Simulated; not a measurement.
Results of a calculation; reference values are marked as such.
All-electron atom: Hs II in [Rn] 5f14 6d7 (not the ground configuration).

Code: a radial shooting solver on a logarithmic mesh with Libxc functionals. Model: Dirac Kohn-Sham, PBEsol, spin-unpolarised, spherical densities, point nucleus; open shells fill j = l - 1/2 first.

Energy parts (eV):
part                       energy
total                 -1168853.96
kinetic                1632320.89
electron-nucleus      -3204559.59
Hartree                 420925.74
exchange-correlation    -17541.00

Orbitals (lengths in bohr, moments of r in powers of bohr; r(90%) holds 90 % of the orbital's charge):
[
 {"orbital": "1s1/2", "occ.": "2", "eigenvalue (eV)": "-174448.5", "<r^2>": "0.0001582", "<r>": "0.01045", "r(90%)": "0.0198"},
 {"orbital": "2s1/2", "occ.": "2", "eigenvalue (eV)": "-34826.94", "<r^2>": "0.002268", "<r>": "0.04297", "r(90%)": "0.0692"},
 {"orbital": "2p1/2", "occ.": "2", "eigenvalue (eV)": "-33700.97", "<r^2>": "0.001495", "<r>": "0.03383", "r(90%)": "0.0589"},
 {"orbital": "2p3/2", "occ.": "4", "eigenvalue (eV)": "-24838.57", "<r^2>": "0.002648", "<r>": "0.04656", "r(90%)": "0.0759"},
 {"orbital": "3s1/2", "occ.": "2", "eigenvalue (eV)": "-9227.182", "<r^2>": "0.01493", "<r>": "0.1135", "r(90%)": "0.169"},
 {"orbital": "3p1/2", "occ.": "2", "eigenvalue (eV)": "-8726.356", "<r^2>": "0.01318", "<r>": "0.1056", "r(90%)": "0.161"},
 {"orbital": "3p3/2", "occ.": "4", "eigenvalue (eV)": "-6600.457", "<r^2>": "0.01918", "<r>": "0.1283", "r(90%)": "0.193"},
 {"orbital": "3d3/2", "occ.": "4", "eigenvalue (eV)": "-5881.064", "<r^2>": "0.01409", "<r>": "0.1095", "r(90%)": "0.171"},
 {"orbital": "3d5/2", "occ.": "6", "eigenvalue (eV)": "-5503.049", "<r^2>": "0.01562", "<r>": "0.1158", "r(90%)": "0.179"},
 {"orbital": "4s1/2", "occ.": "2", "eigenvalue (eV)": "-2577.930", "<r^2>": "0.06742", "<r>": "0.2439", "r(90%)": "0.350"},
 {"orbital": "4p1/2", "occ.": "2", "eigenvalue (eV)": "-2344.536", "<r^2>": "0.06602", "<r>": "0.2403", "r(90%)": "0.349"},
 {"orbital": "4p3/2", "occ.": "4", "eigenvalue (eV)": "-1747.844", "<r^2>": "0.09062", "<r>": "0.2823", "r(90%)": "0.407"},
 {"orbital": "4d3/2", "occ.": "4", "eigenvalue (eV)": "-1402.132", "<r^2>": "0.08664", "<r>": "0.2742", "r(90%)": "0.405"},
 {"orbital": "4d5/2", "occ.": "6", "eigenvalue (eV)": "-1302.603", "<r^2>": "0.09376", "<r>": "0.2856", "r(90%)": "0.421"},
 {"orbital": "4f5/2", "occ.": "6", "eigenvalue (eV)": "-847.7025", "<r^2>": "0.08154", "<r>": "0.2656", "r(90%)": "0.405"},
 {"orbital": "4f7/2", "occ.": "8", "eigenvalue (eV)": "-818.8858", "<r^2>": "0.08471", "<r>": "0.2709", "r(90%)": "0.412"},
 {"orbital": "5s1/2", "occ.": "2", "eigenvalue (eV)": "-643.4670", "<r^2>": "0.2652", "<r>": "0.4867", "r(90%)": "0.685"},
 {"orbital": "5p1/2", "occ.": "2", "eigenvalue (eV)": "-543.3060", "<r^2>": "0.2786", "<r>": "0.4977", "r(90%)": "0.706"},
 {"orbital": "5p3/2", "occ.": "4", "eigenvalue (eV)": "-377.6067", "<r^2>": "0.3810", "<r>": "0.5825", "r(90%)": "0.826"},
 {"orbital": "5d3/2", "occ.": "4", "eigenvalue (eV)": "-236.7810", "<r^2>": "0.4397", "<r>": "0.6226", "r(90%)": "0.900"},
 {"orbital": "5d5/2", "occ.": "6", "eigenvalue (eV)": "-213.0004", "<r^2>": "0.4780", "<r>": "0.6492", "r(90%)": "0.938"},
 {"orbital": "5f5/2", "occ.": "6", "eigenvalue (eV)": "-50.7147", "<r^2>": "0.7436", "<r>": "0.7949", "r(90%)": "1.22"},
 {"orbital": "5f7/2", "occ.": "8", "eigenvalue (eV)": "-46.2326", "<r^2>": "0.7849", "<r>": "0.8160", "r(90%)": "1.25"},
 {"orbital": "6s1/2", "occ.": "2", "eigenvalue (eV)": "-110.8075", "<r^2>": "1.175", "<r>": "1.026", "r(90%)": "1.45"},
 {"orbital": "6p1/2", "occ.": "2", "eigenvalue (eV)": "-77.5889", "<r^2>": "1.394", "<r>": "1.115", "r(90%)": "1.59"},
 {"orbital": "6p3/2", "occ.": "4", "eigenvalue (eV)": "-47.1975", "<r^2>": "2.115", "<r>": "1.371", "r(90%)": "1.98"},
 {"orbital": "6d3/2", "occ.": "4", "eigenvalue (eV)": "-13.0366", "<r^2>": "4.491", "<r>": "1.960", "r(90%)": "3.01"},
 {"orbital": "6d5/2", "occ.": "3", "eigenvalue (eV)": "-11.1095", "<r^2>": "5.285", "<r>": "2.122", "r(90%)": "3.28"}
]

The highest occupied level is 6d5/2 at -11.110 eV. Summed over all electrons, <r^2> = 68.41 bohr^2, which gives a Langevin (diamagnetic) susceptibility term of -54.2 x 10^-6 cm^3/mol.

Cost: the run behind this took 0.17 s (wall time) on one thread (processor not recorded).
